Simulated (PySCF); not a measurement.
C5H12Se.
Numbering: `[CH3:1][CH2:2][CH2:3][CH2:4][CH2:5][SeH:6]` (hydrogens: H7, H8, H9 on C1; H10, H11 on C2; H12, H13 on C3; H14, H15 on C4; H16, H17 on C5; H18 on Se6)

Geometry (GFN2-xTB, Å), atoms numbered from 1 in this order:
```xyz
18
C5H12Se angstrom
C     -2.7178    0.5098    0.5272
C     -1.3211    0.8908    0.0522
C     -0.3660   -0.2997    0.1001
C      1.0416    0.0790   -0.3556
C      1.9722   -1.1178   -0.2941
Se     3.8065   -0.6906   -0.8844
H     -2.6858    0.1476    1.5526
H     -3.1327   -0.2763   -0.1000
H     -3.3834    1.3687    0.4864
H     -0.9294    1.6932    0.6814
H     -1.3749    1.2688   -0.9711
H     -0.3233   -0.6862    1.1217
H     -0.7519   -1.0973   -0.5392
H      1.0063    0.4636   -1.3775
H      1.4275    0.8767    0.2851
H      1.6429   -1.9116   -0.9672
H      2.0417   -1.5225    0.7170
H      4.0389    0.3101    0.1338
```

Closed-shell single points with PySCF (density fitting; grid level 2 and gas phase unless stated) on one GFN2-xTB geometry.

**Question.** Rank these settings by the LUMO energy, lowest first.
A. revPBE/def2-SVPD, IEF-PCM tetrahydrofuran
B. PBE0/def2-SVPD
C. PBE0/pcSseg-1
D. B97-2/cc-pVDZ, grid level 4
E. BHandHLYP/cc-pVDZ, level shift 0.2 Eh, fitting basis def2-universal-jkfit

**Answer.** A (-0.66 eV), B (-0.01 eV), C (0.38 eV), D (0.54 eV), E (1.53 eV).

**Question.** Rank these settings by the number of (spherical) basis functions, lowest first.
A. BP86/6-311G**, start guess sap, damping 0.1 at the start, DIIS from the seventh cycle
B. revPBE/def2-SVPD, IEF-PCM tetrahydrofuran
C. PBE0/pcSseg-1
D. BHandHLYP/cc-pVDZ, level shift 0.2 Eh, fitting basis def2-universal-jkfit

**Answer.** D (157), C (186), A (206), B (237).

All figures of these runs:

| settings | basis functions | SCF cycles | E (Eh) | HOMO (eV) | LUMO (eV) | dipole (D) |
| --- | --- | --- | --- | --- | --- | --- |
| revPBE/def2-SVPD, IEF-PCM tetrahydrofuran | 237 | 12 | -2598.6306 | -5.30 | -0.66 | 2.29 |
| BHandHLYP/cc-pVDZ, level shift 0.2 Eh, fitting basis def2-universal-jkfit | 157 | 11 | -2599.1422 | -7.27 | 1.53 | 1.72 |
| PBE0/def2-SVPD | 237 | 11 | -2598.3627 | -6.41 | -0.01 | 1.84 |
| PBE0/pcSseg-1 | 186 | 12 | -2598.4994 | -6.37 | 0.38 | 1.77 |
| B97-2/cc-pVDZ, grid level 4 | 157 | 11 | -2599.8560 | -6.00 | 0.54 | 1.74 |
| BP86/6-311G**, start guess sap, damping 0.1 at the start, DIIS from the seventh cycle | 206 | 24 | -2599.5962 | -5.30 | -0.70 | 1.82 |

Cycle counts include a coarse-grid stage where the run had one. All basis functions are spherical, in the Pople sets too. Geometry: GFN2-xTB, one conformer.

Wall time of the runs with 18 atoms in the input: PBE0/pcSseg-1 NMR shielding, 35 s; BHandHLYP/cc-pVDZ NMR shielding, 35 s; B97-2/cc-pVDZ indirect spin-spin coupling, 46 s; TDDFT PBE0/def2-SVPD, 52 s; TDDFT revPBE/def2-SVPD, 79 s; BP86/6-311G** indirect spin-spin coupling, 97 s. They ran on one thread of Arm Neoverse N1 or Arm Neoverse V1. This isn't a like-for-like benchmark. The hosts were shared with other jobs, which can slow a run.
